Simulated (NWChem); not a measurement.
```csv
,SMILES,formula,geometry optimised at
A,[F][Sb]([F])[Br],SbBrF2,PBE0/def2-SVP
B,FB(F)Br,BBrF2,PBE0/def2-SVP
C,[F][Ca][SH],CaHSF,PBE0/def2-SVP
D,C(C)[SiH3],C2H8Si,PBE0/def2-SVP
```

Problem. Rank by lowest singlet excitation energy, lowest first, as NWChem gives it at PBE/def2-SVPD, TDA; def2 core potentials past Kr. Flexible species stand in one conformer each, which need not be the lowest.

Solution. C (2.76 eV), A (4.89 eV), B (6.19 eV), D (7.13 eV)
